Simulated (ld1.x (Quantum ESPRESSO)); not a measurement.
Scattering properties, RRKJ potential for hydrogen (H)

```json
{"Element": "hydrogen", "Generator": "ld1.x (Quantum ESPRESSO) 7.5", "Type": "norm-conserving RRKJ (Kleinman–Bylander form)", "Functional": "PBE", "Relativity": "fully relativistic", "Frozen core": "none", "Valence charge": "1", "Reference configuration": "1s1", "Partial waves": "2p channel at 0.5 Ry: rc 1.00 bohr; 1s (bound): rc 1.20 bohr", "Local potential": "the s channel", "Core correction": "none"}
```

Open shells are filled in proportion to 2j + 1 (rel_dist='average').

The phase is arctan(r·u′/u) with u = r·R(r), unwrapped; energies in Ry, scanned from -2 to 5 Ry. A pole is an energy at which the radial function vanishes at the test radius. The pseudo phase is shifted by a multiple of π to meet the all-electron one at the reference energy, and phase errors are pseudo minus all-electron; the curves can meet again beyond the range given. Levels narrower than the energy grid can be missing from the lists of poles.

```json
{"channel": "s", "radius (bohr)": "1.29", "reference energy (Ry)": "-0.48", "poles, all-electron": "2.48", "poles, pseudo": "2.53", "unbroken range about the reference energy with phases within 0.05 rad": "the whole range", "phase error 1 Ry above the reference energy (rad)": "+0.002"}
{"channel": "p1/2", "radius (bohr)": "1.29", "reference energy (Ry)": "0.50", "poles, all-electron": "none", "poles, pseudo": "none", "unbroken range about the reference energy with phases within 0.05 rad": "the whole range", "phase error 1 Ry above the reference energy (rad)": "-0.001"}
{"channel": "p3/2", "radius (bohr)": "1.29", "reference energy (Ry)": "0.50", "poles, all-electron": "none", "poles, pseudo": "none", "unbroken range about the reference energy with phases within 0.05 rad": "the whole range", "phase error 1 Ry above the reference energy (rad)": "-0.001"}
```

Phases in the p1/2 channel:

| E (Ry) | all-electron | pseudo |
| --- | --- | --- |
| -2.00 | 1.147 | 1.147 |
| -1.76 | 1.134 | 1.133 |
| -1.52 | 1.119 | 1.119 |
| -1.28 | 1.103 | 1.102 |
| -1.04 | 1.085 | 1.085 |
| -0.80 | 1.065 | 1.065 |
| -0.56 | 1.044 | 1.044 |
| -0.32 | 1.020 | 1.020 |
| -0.08 | 0.993 | 0.993 |
| 0.16 | 0.963 | 0.963 |
| 0.40 | 0.929 | 0.929 |
| 0.64 | 0.890 | 0.890 |
| 0.88 | 0.845 | 0.845 |
| 1.12 | 0.794 | 0.794 |
| 1.36 | 0.735 | 0.734 |
| 1.60 | 0.665 | 0.665 |
| 1.84 | 0.585 | 0.583 |
| 2.08 | 0.490 | 0.487 |
| 2.32 | 0.380 | 0.376 |
| 2.56 | 0.254 | 0.247 |
| 2.80 | 0.112 | 0.102 |
| 3.04 | -0.042 | -0.054 |
| 3.28 | -0.202 | -0.217 |
| 3.52 | -0.359 | -0.378 |
| 3.76 | -0.508 | -0.530 |
| 4.00 | -0.643 | -0.666 |
| 4.24 | -0.762 | -0.786 |
| 4.48 | -0.866 | -0.890 |
| 4.72 | -0.954 | -0.979 |
| 4.96 | -1.030 | -1.054 |

Timing: the run behind this took 0.25 s (wall time) on one thread (processor not recorded).
